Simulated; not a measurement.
Cost and result up the ladder for InH2(CF3) (CH₂F₃In) (7 atoms). Total charge 0; singlet. Geometry: PBE0-D4/def2-SVP.

```xyz
7

In    0.4836    1.1714   -0.0960
H     1.8366    1.5285    0.9098
H    -0.2483    2.2202   -1.2509
C    -0.3797   -0.8742    0.0871
F    -0.2760   -1.3831    1.3267
F     0.2646   -1.7283   -0.7342
F    -1.6808   -0.9343   -0.2425
```

The program on 4 threads of Arm Neoverse V2 on a shared host. Times are rough, and most runs start from the orbitals of an earlier one. ωB97M-V/def2-TZVP serves as the yardstick here, not as an exact answer. Differences are given only for rows in sets of like size (and for xTB, whose basis is part of the method), since another set adds its own error. Binding counts from free atoms at the same level (In doublet, H doublet, C triplet, F doublet; other spins of the atoms weren't run), without zero-point energy or a counterpoise term.

In the def2 sets In takes a core potential; there is no spin–orbit coupling. HSE06 is defined as in plane-wave codes, on full-range PBE exchange. Correlated methods freeze 8 core orbitals; core or outer-core shells of In are correlated, in sets that lack core-valence functions.

Correlated methods converge slowly with the basis.

| level | functions | binding energy per atom (eV) | difference from ωB97M-V/def2-TZVP (eV) |
| --- | --- | --- | --- |
| r2SCAN-D4/def2-TZVP | 186 | 3.19 | 0.00 |
| CAM-B3LYP-D4/def2-TZVP | 186 | 3.19 | 0.00 |
| BHLYP-D4/def2-TZVP | 186 | 2.95 | -0.23 |
| r2SCAN-D4/def2-TZVPD | 231 | 3.19 | 0.00 |
| PBE0-D4/def2-TZVP (with forces) | 186 | 3.16 | -0.03 |
| r2SCANh-D4/def2-TZVP | 186 | 3.14 | -0.05 |
| ωB97M-V/def2-TZVP | 186 | 3.19 | 0.00 |
| HSE06-D4/def2-TZVP | 186 | 3.16 | -0.03 |
| PBE-D4/def2-SVP | 92 | 3.36 | – |
| revPBE-D4/def2-TZVP | 186 | 3.15 | -0.04 |
| MP2/def2-TZVP | 186 | 3.15 | -0.04 |
| PBE-D4/def2-TZVPD | 231 | 3.28 | 0.10 |
| PBE0-D4/def2-SVP | 92 | 3.21 | – |
| PBE0-D4/def2-TZVPD | 231 | 3.15 | -0.03 |

Task: Estimate how long each takes.

Result: PBE-D4/def2-SVP 0.55 s; PBE0-D4/def2-SVP 0.8 s; revPBE-D4/def2-TZVP 1.1 s; MP2/def2-TZVP 1.6 s; HSE06-D4/def2-TZVP 1.7 s; BHLYP-D4/def2-TZVP 1.7 s; CAM-B3LYP-D4/def2-TZVP 1.8 s; PBE-D4/def2-TZVPD 1.9 s; r2SCAN-D4/def2-TZVP 2.2 s; PBE0-D4/def2-TZVP (with forces) 2.3 s; PBE0-D4/def2-TZVPD 2.4 s; r2SCANh-D4/def2-TZVP 2.5 s; r2SCAN-D4/def2-TZVPD 3.3 s; ωB97M-V/def2-TZVP 4.8 s. On shared hardware such times vary by a factor of up to 3.
